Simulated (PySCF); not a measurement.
Ionisation energy of Np⁹¹⁺ by level of theory

Np⁹¹⁺ 1s2 (1S) → Np⁹²⁺ 1s1 (2S), as a difference of total energies. Computed with PySCF 2.14 in an uncontracted even-tempered set (18 s from 340 bohr⁻², ratio 2; 7 p from 520 bohr⁻², ratio 2.2; 4 d from 1500 bohr⁻², ratio 2.2; 4 f from 2300 bohr⁻², ratio 2.2; 3 g from 3500 bohr⁻², ratio 2.2; 2 h from 5200 bohr⁻², ratio 2.2), with the spin-free X2C one-electron Hamiltonian (Gaussian nucleus). Correlated levels: nothing frozen; virtual orbitals above 40 to 60 times the deepest correlated orbital energy dropped. The calculations carry no spin-orbit coupling.

```tsv
method	ionisation energy (eV)
UHF	133330.6
LDA	133209.9
PBE	133361.8
PBE0	133354.2
r2SCAN	133357.8
PW91	133365.7
M06-2X	133379.0
MP2 (all electrons)	133333.4
SCS-MP2 (all electrons)	133333.9
```

Q: How much does correlation contribute at MP2 (all electrons)?

A: 133333.4 − (133330.6) = 2.8 eV, measured against UHF.

For this ion Breit and QED terms and the two-electron picture change, all absent here, outweigh the differences among the correlated methods.

For comparison: 132911 ± 3 eV (theoretical estimate listed by NIST; NIST Atomic Spectra Database, ionization energies).
